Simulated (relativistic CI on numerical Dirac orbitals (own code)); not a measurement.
## Hyperfine structure of Ac LXXVIII, mass number 227

Calculated at this level of theory: Dirac-Coulomb-Breit CI, orbitals from a KLI potential per configuration, model QED (radiative potential, 1s self-energy scaled to tabulated hydrogen-like ionisation energies), unscaled Slater integrals (own radial code, finite nucleus).

CI space (outside the closed core [Ne]): 3s2, 3s.3p, 3p2, 3s.3d, 3d2, 3p.3d, 3p.4s, 3d.4s, 3s.4s, 3s.4p, 3s.4d, 3s.4f, 3s.5s, 3s.5p, 4s2, 3s.5d. Levels of other configurations are missing.

Nuclear spin I = 3/2, μ = 1.1 μN, Q = 1.74 b (tables of Stone and Pyykkö). The electronic factors are computed for point nuclear moments, without core polarisation or the Bohr-Weisskopf and QED corrections.

| Level | E (eV) | A (GHz) | B (GHz) |
| --- | --- | --- | --- |
| 3s.3p 3P°_1 | 211.65 | 7860 | -108 |
| 3s.3p 3P°_2 | 1094.36 | 3171 | 1580 |
| 3s.3p 1P°_1 | 1141.83 | -2521 | 893 |
| 3p2 3P_1 | 1337.17 | -624.8 | 790 |
| 3s.3d 3D_1 | 1364.22 | -2717 | 147 |
| 3s.3d 3D_2 | 1387.05 | 2525 | 531 |
| 3s.3d 3D_3 | 1558.70 | 2012 | 328 |
| 3p.3d 3F°_2 | 1568.20 | 1143 | 316 |

Levels with J = 0, under 50 % of one LS term, or S terms without an open s electron are left out. Small factors come from cancelling terms and can be off by tens of per cent or more.

At this charge energies of transitions that change n are usually good to better than 1 %, and those within a shell (Δn = 0) to a few per cent.

(1) Give the hyperfine levels of 3s.3p 3P°_1 relative to its centre of gravity.

## Answers

(1) With K = F(F + 1) − I(I + 1) − J(J + 1), E = AK/2 + B[¾K(K + 1) − I(I + 1)J(J + 1)]/[2I(2I − 1)J(2J − 1)]: F = 1/2: -19780, F = 3/2: -7751, F = 5/2: 11760 GHz.

LS names give the leading component of a level, which can be under half, so a name can repeat, a term be missing and a line seem to break the LS rules.

Cost: the calculation behind this took 1.1 s on one thread (processor not recorded).
